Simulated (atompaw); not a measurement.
**Pseudopotential generation for Mg: PAW (atompaw), PBE, scalar-relativistic.**

atompaw 4.2.0.5 input, output lines left out:

```
Mg 12
GGA-PBE scalarrelativistic loggrid 1500 logderivrange -2 5 176
3 3 0 0 0 0
3 0 1.5
3 1 0.5
0 0 0
c
c
v
c
v
2
2.30 1.80 1.90 2.30
y
0.2
n
y
3.85
n
y
0.3
y
0.65
n
custom rrkj gramschmidtortho besselshape
3 -0.5 troulliermartins
2.05
2.30
2.30
2.30
2.30
2.25
```

(1) Estimate the cutoffs (Ry, on a coarse ladder) from which the occupation-weighted sum of valence levels, in a spherical-Bessel basis at the reference potential, stays within 10 and 1 mRy of its value at 400 Ry.

(2) Does the potential have ghost states?

(3) Is the overlap operator S = 1 + Σ q|β⟩⟨β| positive definite (Bessel basis up to 400 Ry)?

(4) Which valence shell sets the plane-wave cutoff?

## Answers

(1) 6 Ry and 8 Ry.

(2) No extra level below or beside the all-electron valence levels (s, p, d, f tested).

(3) Yes: its lowest eigenvalue is 0.14 (s channel).

(4) 3s: its level needs 8 Ry to come within 1 mRy, against 6 Ry for 3p.

Run time: the atompaw run behind this took 1.2 s of wall time on one thread (processor not recorded).
